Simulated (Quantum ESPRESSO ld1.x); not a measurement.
Values are calculated unless marked as measured or tabulated.
Fr39+, configuration [Kr] 4d9 4f2 5s1 (not the ground configuration). Level of theory: non-relativistic Kohn-Sham, PBEsol, spin-unpolarised, spherical densities, point nucleus; relativity is left out, which matters for an element this heavy (ld1.x of Quantum ESPRESSO 7.5).

Unscreened Slater integrals over Kohn-Sham orbitals (hartree).

\begin{tabular}{lr}
integral & value \\ \hline
F0(5s,5s) & 1.3934 \\
F0(5s,4f) & 1.7031 \\
G3(5s,4f) & 0.15079 \\
F0(5s,4d) & 1.6775 \\
G2(5s,4d) & 0.16987 \\
F0(5s,4p) & 1.6671 \\
G1(5s,4p) & 0.16694 \\
F0(5s,4s) & 1.6634 \\
G0(5s,4s) & 0.12274 \\
F0(4f,4f) & 2.7829 \\
F2(4f,4f) & 1.4938 \\
F4(4f,4f) & 0.98008 \\
F6(4f,4f) & 0.71885 \\
F0(4f,4d) & 2.6279 \\
F2(4f,4d) & 1.3095 \\
F4(4f,4d) & 0.84932 \\
G1(4f,4d) & 1.3155 \\
G3(4f,4d) & 0.91642 \\
G5(4f,4d) & 0.67609 \\
F0(4f,4p) & 2.5801 \\
F2(4f,4p) & 1.2855 \\
G2(4f,4p) & 0.96460 \\
G4(4f,4p) & 0.71988 \\
F0(4f,4s) & 2.5670 \\
G3(4f,4s) & 0.80333 \\
F0(4d,4d) & 2.5406 \\
F2(4d,4d) & 1.3004 \\
F4(4d,4d) & 0.88571 \\
F0(4d,4p) & 2.4974 \\
F2(4d,4p) & 1.2825 \\
G1(4d,4p) & 1.5622 \\
G3(4d,4p) & 1.0093 \\
F0(4d,4s) & 2.4844 \\
G2(4d,4s) & 1.1929 \\
F0(4p,4p) & 2.4646 \\
F2(4p,4p) & 1.2909 \\
F0(4p,4s) & 2.4524 \\
G1(4p,4s) & 1.6552 \\
F0(4s,4s) & 2.4420 \\
\end{tabular}

Derived for the open shells (J is the average intra-shell exchange parameter used in DFT+U). 4d: Racah B = F2/49 - 5 F4/441 = 0.01650 hartree, C = 35 F4/441 = 0.07029 hartree, C/B = 4.26, F4/F2 = 0.681, J = (F2 + F4)/14 = 0.1562 hartree. 4f: F4/F2 = 0.656, F6/F2 = 0.481, J = (286 F2 + 195 F4 + 250 F6)/6435 = 0.1240 hartree.

Run time: the run behind this took 1.4 s on one thread (processor not recorded).
